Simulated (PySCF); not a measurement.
ScBr3, SMILES [Br][Sc]([Br])[Br]. Heavy atoms are numbered as in [Sc:1]([Br:2])([Br:3])[Br:4].

Coordinates come from a B3LYP-D3(BJ)/def2-SVP optimisation.

Computed with PBE/def2-TZVP in PySCF.

Atomic charges (e), one atom of each kind:

| atom | meta-Löwdin | IAO | Mulliken |
|---|---|---|---|
| Sc1 | 1.12 | 1.06 | (withheld) |
| Br2 | -0.37 | -0.35 | (withheld) |

Task: What belongs in the gaps? (The exact figures need the calculation; the answer reports its results.)

Result: 
- Sc1, Mulliken: 0.99
- Br2, Mulliken: -0.33
